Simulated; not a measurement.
Geometry (Å), basis def2-TZVP:
```xyz
5

Al    -0.31933     0.28820    -0.23970
F     -1.74023    -0.48707    -0.51747
F     -0.16990     1.82179    -0.79092
O      0.94159    -0.39009     0.55218
H      1.27031    -1.16126     0.99274
```

Output of a run of the program:

```
WARN dft: RAYON_NUM_THREADS=1 ignored (pool sized by the plan → 1); use --threads N
Functional definition: B3LYP
integrals: 0.04 GiB planned
766 factors; their error is unknown
mean field: 0.42 GiB planned
mean field evaluation 1: about -14094.2054 eV, gradient 8.2e1 eV
mean field evaluation 2: about -14070.5390 eV, gradient 1.4e2 eV
mean field evaluation 4: about -14103.8557 eV, gradient 8.9e0 eV
mean field evaluation 8: about -14103.9648 eV, gradient 1.6e-2 eV
mean field evaluation 16: about -14103.9950 eV, gradient 4.7e-5 eV
mean field -14103.99499592 eV, -518.3122560688 hartree, gradient 4.7e-5 eV, S^2 0.000000; 0 other end points of the search recorded, 0 dependent functions left out
the calculation of the forces begins
reference -14103.99521254 eV, -518.3122640295 hartree; 20, 20 occupied and 116, 116 virtual orbitals, 766 factors
relax step   1: F+E_penalty+E_count = -14104.09242117 eV  Δ(F+E_penalty+E_count) = +0.000e0 eV  max|allowed force component| = 6.546e-1 eV/Å  Δτ_max = 0.0000 Å  (26 SCF iters, accepted)
these checks for a lower state are left out or cut short: starts, cluster_reference, orbital_swaps, neighbouring_geometries, increment
integrals: 0.04 GiB planned
766 factors; their error is unknown
mean field: 0.42 GiB planned
mean field -14104.00291625 eV, -518.3125471356 hartree, gradient 6.2e-6 eV, S^2 0.000000; 0 other end points of the search recorded, 0 dependent functions left out
the calculation of the forces begins
reference -14104.00313311 eV, -518.3125551052 hartree; 20, 20 occupied and 116, 116 virtual orbitals, 766 factors
relax step   2: F+E_penalty+E_count = -14104.10023590 eV  Δ(F+E_penalty+E_count) = -7.815e-3 eV  max|allowed force component| = 5.159e-1 eV/Å  Δτ_max = 0.0083 Å  (30 SCF iters, accepted)
these checks for a lower state are left out or cut short: starts, cluster_reference, orbital_swaps, neighbouring_geometries, increment
integrals: 0.04 GiB planned
766 factors; their error is unknown
mean field: 0.42 GiB planned
mean field -14104.02148090 eV, -518.3132293739 hartree, gradient 7.2e-6 eV, S^2 0.000000; 0 other end points of the search recorded, 0 dependent functions left out
the calculation of the forces begins
reference -14104.02169841 eV, -518.3132373672 hartree; 20, 20 occupied and 116, 116 virtual orbitals, 766 factors
relax step   3: F+E_penalty+E_count = -14104.11859674 eV  Δ(F+E_penalty+E_count) = -1.836e-2 eV  max|allowed force component| = 3.126e-1 eV/Å  Δτ_max = 0.0416 Å  (31 SCF iters, accepted)
these checks for a lower state are left out or cut short: starts, cluster_reference, orbital_swaps, neighbouring_geometries, increment
integrals: 0.04 GiB planned
766 factors; their error is unknown
mean field: 0.42 GiB planned
mean field evaluation 32: about -14103.9958 eV, gradient 3.2e-3 eV
mean field -14104.02737892 eV, -518.3134461222 hartree, gradient 7.1e-6 eV, S^2 0.000000; 0 other end points of the search recorded, 0 dependent functions left out
the calculation of the forces begins
reference -14104.02759607 eV, -518.3134541024 hartree; 20, 20 occupied and 116, 116 virtual orbitals, 766 factors
relax step   4: F+E_penalty+E_count = -14104.12460742 eV  Δ(F+E_penalty+E_count) = -6.011e-3 eV  max|allowed force component| = 2.988e-1 eV/Å  Δτ_max = 0.0187 Å  (30 SCF iters, accepted)
these checks for a lower state are left out or cut short: starts, cluster_reference, orbital_swaps, neighbouring_geometries, increment
integrals: 0.04 GiB planned
766 factors; their error is unknown
mean field: 0.42 GiB planned
mean field -14104.04111403 eV, -518.3139508782 hartree, gradient 1.7e-5 eV, S^2 0.000000; 0 other end points of the search recorded, 0 dependent functions left out
the calculation of the forces begins
reference -14104.04133127 eV, -518.3139588617 hartree; 20, 20 occupied and 116, 116 virtual orbitals, 766 factors
relax step   5: F+E_penalty+E_count = -14104.13881955 eV  Δ(F+E_penalty+E_count) = -1.421e-2 eV  max|allowed force component| = 7.045e-1 eV/Å  Δτ_max = 0.1173 Å  (30 SCF iters, accepted)
these checks for a lower state are left out or cut short: starts, cluster_reference, orbital_swaps, neighbouring_geometries, increment
integrals: 0.04 GiB planned
766 factors; their error is unknown
mean field: 0.42 GiB planned
mean field -14104.05551196 eV, -518.3144799922 hartree, gradient 7.6e-6 eV, S^2 0.000000; 0 other end points of the search recorded, 0 dependent functions left out
the calculation of the forces begins
reference -14104.05572856 eV, -518.3144879521 hartree; 20, 20 occupied and 116, 116 virtual orbitals, 766 factors
relax step   6: F+E_penalty+E_count = -14104.15351567 eV  Δ(F+E_penalty+E_count) = -1.470e-2 eV  max|allowed force component| = 7.284e-2 eV/Å  Δτ_max = 0.0317 Å  (30 SCF iters, accepted)
these checks for a lower state are left out or cut short: starts, cluster_reference, orbital_swaps, neighbouring_geometries, increment
integrals: 0.04 GiB planned
766 factors; their error is unknown
mean field: 0.42 GiB planned
mean field -14104.05563907 eV, -518.3144846637 hartree, gradient 7.7e-6 eV, S^2 0.000000; 0 other end points of the search recorded, 0 dependent functions left out
the calculation of the forces begins
reference -14104.05585554 eV, -518.3144926187 hartree; 20, 20 occupied and 116, 116 virtual orbitals, 766 factors
relax step   7: F+E_penalty+E_count = -14104.15369803 eV  Δ(F+E_penalty+E_count) = -1.824e-4 eV  max|allowed force component| = 3.790e-3 eV/Å  Δτ_max = 0.0097 Å  (30 SCF iters, accepted)
these checks for a lower state are left out or cut short: starts, cluster_reference, orbital_swaps, neighbouring_geometries, increment
integrals: 0.04 GiB planned
766 factors; their error is unknown
mean field: 0.42 GiB planned
mean field evaluation 64: about -14104.0557 eV, gradient 1.0e-5 eV
mean field -14104.05565764 eV, -518.3144853462 hartree, gradient 1.0e-5 eV, S^2 0.000000; 0 other end points of the search recorded, 0 dependent functions left out
the calculation of the forces begins
reference -14104.05587413 eV, -518.3144933017 hartree; 20, 20 occupied and 116, 116 virtual orbitals, 766 factors
relax step   8: F+E_penalty+E_count = -14104.15370510 eV  Δ(F+E_penalty+E_count) = -7.066e-6 eV  max|allowed force component| = 3.244e-3 eV/Å  Δτ_max = 0.0025 Å  (23 SCF iters, accepted)
these checks for a lower state are left out or cut short: starts, cluster_reference, orbital_swaps, neighbouring_geometries, increment
integrals: 0.04 GiB planned
766 factors; their error is unknown
mean field: 0.42 GiB planned
mean field -14104.05565749 eV, -518.3144853406 hartree, gradient 1.2e-5 eV, S^2 0.000000; 0 other end points of the search recorded, 0 dependent functions left out
the calculation of the forces begins
reference -14104.05587397 eV, -518.3144932961 hartree; 20, 20 occupied and 116, 116 virtual orbitals, 766 factors
relax step   9: F+E_penalty+E_count = -14104.15370586 eV  Δ(F+E_penalty+E_count) = -7.593e-7 eV  max|allowed force component| = 1.543e-4 eV/Å  Δτ_max = 0.0005 Å  (21 SCF iters, accepted)
integrals: 0.04 GiB planned
766 factors; their error is unknown
mean field: 0.42 GiB planned
mean field -14104.05565749 eV, -518.3144853406 hartree, gradient 1.1e-5 eV, S^2 0.000000; 1 other end points of the search recorded, 0 dependent functions left out
the calculation of the forces begins
reference -14104.05587397 eV, -518.3144932961 hartree; 20, 20 occupied and 116, 116 virtual orbitals, 766 factors
Total energy: -14104.15392234 eV, -518.3180965071 hartree
Atom 0 at    -0.281726     0.310251    -0.233437 Å, force    -0.000052    -0.000154    -0.000103 eV/Å
Atom 1 at    -1.665434    -0.545661    -0.463089 Å, force     0.000115     0.000057     0.000074 eV/Å
Atom 2 at    -0.203137     1.841221    -0.811590 Å, force     0.000000     0.000072     0.000017 eV/Å
Atom 3 at     1.048476    -0.325062     0.568793 Å, force    -0.000045     0.000065     0.000008 eV/Å
Atom 4 at     1.084263    -1.209162     0.936155 Å, force    -0.000018    -0.000040     0.000004 eV/Å
Dipole moment:     0.111269    -0.357675     0.188596 e Å
```

**Question.** Write an input that produces this run.

**Answer.** Several could match; the one computed here: 
Input:
```yaml
crystal:
  periodic: [false, false, false]
  atoms:
    - {symbol: Al, position_ang: [-0.31933120, 0.28820389, -0.23970158]}
    - {symbol: F, position_ang: [-1.74022731, -0.48706576, -0.51747225]}
    - {symbol: F, position_ang: [-0.16989924, 1.82179259, -0.79091532]}
    - {symbol: O, position_ang: [0.94159442, -0.39008833, 0.55218424]}
    - {symbol: H, position_ang: [1.27030520, -1.16125576, 0.99273618]}
basis:
  gaussian:
    orbitals: def2-TZVP
hamiltonian:
  xc: b3lyp
  dispersion: d3bj
relax: {f_tol: 0.002, max_steps: 150}
```
